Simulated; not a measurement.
Reaction (hydrogenolysis of a B–C bond): `BCB(N)[SiH3]` + H₂ → BH₃ + `CB(N)[SiH3]`

Computed with an electronic-structure code on PBE0-D4/def2-TZVP structures; ΔE is electronic, products minus reactants. CCSD(T)/CBS adds triple-zeta CCSD(T) − MP2 to the extrapolated MP2 energy (def2 sets, frozen cores). This one scheme is used for every species. DFT in def2-TZVPP. One conformer a species, not always the lowest.

`BCB(N)[SiH3]`:

Z-matrix (Å, degrees):
```
C
B 1 1.600
B 1 1.539 2 99.6
H 1 1.091 2 109.4 3 120.3
H 1 1.094 2 108.3 3 -118.9
Si 2 2.022 1 121.4 3 -108.2
N 2 1.393 1 119.2 3 69.9
H 3 1.199 1 121.2 2 84.5
H 3 1.200 1 120.5 2 -90.3
H 6 1.491 2 110.9 1 55.8
H 6 1.492 2 110.8 1 -62.9
H 6 1.494 2 112.6 1 176.7
H 7 1.006 2 123.3 1 179.5
H 7 1.009 2 123.2 1 0.5
```

H₂:

Cartesian coordinates in Å:
```
H -0.267 0.096 0.242
H 0.267 -0.096 -0.242
```

BH₃:

```xyz
4

B     0.000    0.000    0.000
H     0.537    0.687    0.815
H    -0.097   -1.176    0.182
H    -0.440    0.488   -0.996
```

`CB(N)[SiH3]`:

Z-matrix (Å, degrees):
```
C
B 1 1.573
H 1 1.095 2 110.8
H 1 1.095 2 113.7 3 121.7
H 1 1.095 2 110.7 3 -116.7
N 2 1.392 1 120.4 3 -121.9
Si 2 2.029 1 121.5 3 58.1
H 6 1.006 2 123.8 1 -180.0
H 6 1.009 2 122.7 1 0.1
H 7 1.492 2 111.7 1 59.2
H 7 1.494 2 112.3 1 179.6
H 7 1.492 2 111.6 1 -60.0
```

CCSD(T)/CBS gives +3.0 kJ/mol.

Another level gave -1.1 kJ/mol. Which?
A. LC-ωPBE/def2-TZVPP
B. LDA (SPW92)/def2-TZVPP
C. r2SCAN0/def2-TZVPP
D. r2SCAN-D4/def2-TZVPP

A. LC-ωPBE -1.1, LDA (SPW92) 22.8, r2SCAN0 3.5, r2SCAN-D4 10.6 kJ/mol.

Largest T1 diagnostic among the species: 0.013.

In def2-TZVPP, CCSD(T) changes the Hartree–Fock value by +33.8 kJ/mol (the triples alone add +6.5 kJ/mol) and MP2 changes it by +38.9 kJ/mol. From PBE to PBE0 (25 % exact exchange), in def2-TZVPP and without D4, ΔE moves by −6.6 kJ/mol. The D4 term adds +9.5 kJ/mol with B3LYP and +5.2 kJ/mol with PBE0; it sums over pairs of atoms, weighted by their polarisabilities, and B3LYP, whose exchange is more repulsive, gets the larger term.

B3LYP here is the variant with VWN-RPA as its local correlation; programs differ in this.

CCSD(T)/CBS has its own doubt, a few kJ/mol and more with outer-core shells, so smaller differences from it don't rank the levels.

Wall times of runs on species here (2 to 14 atoms): PBE0-D4/def2-TZVPP single point (4 runs), 0.05 to 5 s each; r2SCAN-D4/def2-TZVPP single point (4 runs), 0.2 to 9 s each; LC-wPBE/def2-TZVPP single point (2 runs), 2.2 to 4.6 s each; PBE0-D4/def2-TZVP relaxation (4 runs), 0.15 to 70 s each; CCSD(T)/def2-TZVPP single point (4 runs), 0.1 s to 12 min each; PBE0-D4/def2-TZVP vibrational analysis (4 runs), 0.15 s to 3.9 min each. They ran on 2 to 4 threads of Arm Neoverse V1 or Intel Xeon Platinum 8581C (where recorded). Some hosts were shared, so the times are rough. The program was a development build.
